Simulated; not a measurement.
Calculated with an electronic-structure code (gas phase, PBE0-D4/def2-TZVP geometries, no zero-point term in ΔE). CBS: MP2 limit from def2 TZ/QZ plus the TZ coupled-cluster correction, frozen cores. DFT in def2-TZVPP. Each species was taken in one conformer, which may not be the lowest.

`C[SiH](O)N[SiH2]O` + `O[SiH2]F` → `O[SiH2]O[SiH2]F` + `C[SiH](N)O`  (ligand exchange at the Si–N bond)

| level | ΔE (kJ/mol) | difference from CCSD(T)/CBS |
| --- | --- | --- |
| PBE-D4 | -38.5 | 9.3 |
| PBE0-D4 | -42.0 | 5.8 |
| B2PLYP | -51.3 | -3.5 |
| r2SCAN | -46.3 | 1.5 |
| MP2/def2-TZVPP | -45.2 | 2.6 |
| CCSD/def2-TZVPP | -49.1 | -1.3 |
| CCSD(T)/def2-TZVPP | -45.9 | 1.9 |
| HF/def2-QZVPP | -67.3 | -19.5 |
| MP2/def2-QZVPP | -47.1 | 0.7 |
| SCS-MP2/def2-QZVPP | -51.0 | -3.2 |
| CCSD(T)/CBS | -47.8 | 0 |

Largest T1 diagnostic among the species: 0.012.

The D4 term adds +6.3 kJ/mol with B3LYP and +3.5 kJ/mol with PBE0; it sums over pairs of atoms, weighted by their polarisabilities, and B3LYP, whose exchange is more repulsive, gets the larger term. In def2-TZVPP, CCSD(T) changes the Hartree–Fock value by +19.2 kJ/mol (the triples alone add +3.2 kJ/mol) and MP2 changes it by +19.9 kJ/mol.

B3LYP here is the variant with VWN-RPA as its local correlation; programs differ in this.

CCSD(T)/CBS has its own doubt, a few kJ/mol and more with outer-core shells, so smaller differences from it don't rank the levels.

Wall-clock times of runs on species here (6 to 15 atoms): PBE-D4/def2-TZVPP single point (4 runs), 1.5 to 5.5 s each on 2 to 4 threads, plus one NVIDIA H100 GPU for one of the runs; PBE0-D4/def2-TZVP vibrational analysis (3 runs), 38 s to 2.5 min each on 2 to 4 threads. They ran on AMD EPYC 7R13 or Arm Neoverse V1 (where recorded). Some hosts and some GPUs were shared, and the program was a development build.
